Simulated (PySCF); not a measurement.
These 4 structures share the formula C6H10OS. The calculation used PBE0-D3(BJ)/def2-SVP geometry optimisation, gas phase in PySCF 2.14.0. Energies are electronic, without zero-point or thermal terms, for one conformer each. No frequencies were run at this level. Point groups hold within 0.08 Å.

Problem. Rank from lowest to highest electronic energy at this level (kJ/mol).
A. `[CH3:1][C:2]1=[CH:3][CH2:4][CH2:5][CH2:6][S@:7]1=[O:8]` with C2–C3–C4–C5 7°, C3–C4–C5–C6 -42°, C4–C5–C6–S7 70°, C5–C6–S7–O8 -166°
B. `[CH3:1][O:2][C@H:3]1[CH2:4][CH2:5][C:6](=[S:7])[CH2:8]1` with C1–O2–C3–C4 73°, O2–C3–C4–C5 158°, C3–C4–C5–C6 -31°, C4–C5–C6–S7 -168°, C5–C6–C8–C3 12°
C. `[CH3:1][S:2]/[C:3]([CH3:4])=[CH:5]/[C:6]([CH3:7])=[O:8]` with C1–S2–C3–C4 180°, C3–C5–C6–C7 -179°
D. `[C@H]12CC[C@@H](CC2)[S@@]1=O`

Solution. C (0.0), B (32.4), D (51.3), A (123.8).

As drawn, the lowest has a C=O bond, which the highest lacks; the highest has an S=O bond, which the lowest lacks.

```json
{"SMILES": "CS/C(C)=C/C(C)=O", "E (Eh)": "-707.22347", "E rel (kJ/mol)": "0.0", "dipole (D)": "3.50", "point group": "–", "A, B, C (MHz)": "3008, 994.5, 758.1"}
{"SMILES": "CO[C@H]1CCC(=S)C1", "E (Eh)": "-707.21112", "E rel (kJ/mol)": "32.4", "dipole (D)": "3.45", "point group": "C1", "A, B, C (MHz)": "5087, 850.0, 754.0"}
{"SMILES": "O=[S@]1[C@H]2CC[C@@H]1CC2", "E (Eh)": "-707.20393", "E rel (kJ/mol)": "51.3", "dipole (D)": "4.14", "point group": "Cs", "A, B, C (MHz)": "2709, 1850, 1736"}
{"SMILES": "CC1=CCCC[S@]1=O", "E (Eh)": "-707.17632", "E rel (kJ/mol)": "123.8", "dipole (D)": "4.31", "point group": "C1", "A, B, C (MHz)": "2496, 1752, 1115"}
```

Problem. As an exercise, what shares would exp(−E/RT) give at 2000 K from these electronic energies alone (no entropy, no degeneracies)?

Solution. RT = 16.629 kJ/mol: CS/C(C)=C/C(C)=O 84.1 %, CO[C@H]1CCC(=S)C1 12.0 %, O=[S@]1[C@H]2CC[C@@H]1CC2 3.8 %, CC1=CCCC[S@]1=O under 0.1 %.

Timing: 4 timed runs behind this (PBE0-D3(BJ)/def2-SVP geometry optimisation; inputs of 18 atoms) took 47 s to 2.1 min of wall time each, on one thread of AMD EPYC 9R14 (where recorded). Some hosts were shared with other jobs.
